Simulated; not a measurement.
Kinetic energies: the exact non-interacting value of the Kohn-Sham orbitals and orbital-free approximations, in hartree. Species: Cs [Xe] 6s1; Ra [Rn] 7s2; Zn [Ar] 3d10 4s2; Og [Rn] 5f14 6d10 7s2 7p6. All-electron calculation, non-relativistic Kohn-Sham, PBE, spin-polarised, spherical densities, point nucleus. Program: a radial shooting solver on a logarithmic mesh with Libxc functionals. Every spin shell is full or empty, so the densities are truly spherical. Functionals are evaluated on that one density, not self-consistently.

[
 {"functional": "exact", "Cs": "7553.42", "Ra": "23093.3", "Zn": "1777.93", "Og": "46322.7"},
 {"functional": "Thomas-Fermi", "Cs": "7163.0", "Ra": "22063", "Zn": "1665.0", "Og": "44434"},
 {"functional": "TF + vW", "Cs": "10206", "Ra": "29979", "Zn": "2542.4", "Og": "58819"},
 {"functional": "TF + vW/5", "Cs": "7771.5", "Ra": "23646", "Zn": "1840.5", "Og": "47311"},
 {"functional": "LC94", "Cs": "7556.9", "Ra": "23103", "Zn": "1776.1", "Og": "46336"},
 {"functional": "APBEK", "Cs": "7560.5", "Ra": "23108", "Zn": "1777.7", "Og": "46340"},
 {"functional": "revAPBEK", "Cs": "7573.3", "Ra": "23138", "Zn": "1782.0", "Og": "46392"},
 {"functional": "Perdew 92", "Cs": "7501.7", "Ra": "22944", "Zn": "1762.7", "Og": "46035"},
 {"functional": "Pearson", "Cs": "7484.6", "Ra": "22910", "Zn": "1755.0", "Og": "45979"},
 {"functional": "LKT", "Cs": "8948.9", "Ra": "26641", "Zn": "2192.9", "Og": "52693"},
 {"functional": "PG1", "Cs": "8647.5", "Ra": "25856", "Zn": "2106.5", "Og": "51268"},
 {"functional": "DePristo-Kress", "Cs": "7543.8", "Ra": "23051", "Zn": "1774.6", "Og": "46223"}
]

Cost: 4 timed runs behind this took 0.28 to 0.54 s of wall time each, on one thread (processor not recorded).
